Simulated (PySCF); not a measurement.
Two species compared at the same levels of theory.

First species: BiH2(CF3), CH₂BiF₃.
SMILES: `[H][Bi]([H])[C](F)(F)F`

Second species: Mo(H2S)(CO)5, C₅H₂MoO₅S (singlet state).
SMILES: `[O+]#[C-]->[Mo](<-[SH2])(<-[C-]#[O+])(<-[C-]#[O+])(<-[C-]#[O+])<-[C-]#[O+]`

Levels: CAM-B3LYP/def2-SVPD for HOMO energy, LUMO energy, HOMO–LUMO gap and static isotropic polarisability; TDDFT CAM-B3LYP/def2-SVPD for lowest singlet excitation; TDA CAM-B3LYP/def2-SVPD for lowest triplet excitation (Tamm–Dancoff); ΔSCF CAM-B3LYP/def2-SVPD for vertical ionisation energy. Geometries: PBE0-D3(BJ)/def2-SVP. Each structure is a single optimised conformer of the isolated species (atoms past krypton carry core potentials, spin–orbit coupling is left out). Electronic properties by PySCF.

Values for the first species:

| Item | Value |
| --- | --- |
| HOMO energy | -9.34 eV |
| LUMO energy | -0.29 eV |
| HOMO–LUMO gap | 9.05 eV |
| Lowest singlet excitation | 5.87 eV |
| Lowest triplet excitation (Tamm–Dancoff) | 4.68 eV |
| Static isotropic polarisability | 64.1 au |
| Vertical ionisation energy | 10.36 eV |

(1) Estimate the same properties for the second species, and the change in each.

Results:

(1) 
```json
{"property": "HOMO energy", "first": "-9.34 eV", "second": "-7.66 eV", "second less first": "+1.68 eV"}
{"property": "LUMO energy", "first": "-0.29 eV", "second": "-1.14 eV", "second less first": "-0.85 eV"}
{"property": "HOMO–LUMO gap", "first": "9.05 eV", "second": "6.52 eV", "second less first": "-2.53 eV"}
{"property": "lowest singlet excitation", "first": "5.87 eV", "second": "3.31 eV", "second less first": "-2.56 eV"}
{"property": "lowest triplet excitation (Tamm–Dancoff)", "first": "4.68 eV", "second": "2.91 eV", "second less first": "-1.77 eV"}
{"property": "static isotropic polarisability", "first": "64.1 au", "second": "147.4 au", "second less first": "+83.3 au"}
{"property": "vertical ionisation energy", "first": "10.36 eV", "second": "7.98 eV", "second less first": "-2.38 eV"}
```

On the first: The principal polarisabilities are 59.9, 60.1 and 72.4 au; their mean is the isotropic value. No computed singlet falls in the visible range (750 to 380 nm, 1.65 to 3.26 eV); S1 lies 2.61 eV above its blue end. Atoms past krypton carry effective core potentials; spin–orbit coupling is left out.

On the second: The vertical singlet–triplet gap S1 − T1 is 0.40 eV (TDDFT singlet less Tamm–Dancoff triplet; S1: HOMO→LUMO, weight 0.85; T1: HOMO→LUMO, weight 0.90). S1 lies 3.21 eV below the HOMO–LUMO gap; its leading configuration is HOMO→LUMO, weight 0.85. Atoms past krypton carry effective core potentials; spin–orbit coupling is left out.

Of two timed runs behind this (TDDFT CAM-B3LYP/def2-SVPD; inputs of 7 to 14 atoms), the shorter took 34 s of wall time and the longer 22 min, on one thread of AMD EPYC (where recorded). Some hosts were shared with other jobs, which can slow a run.
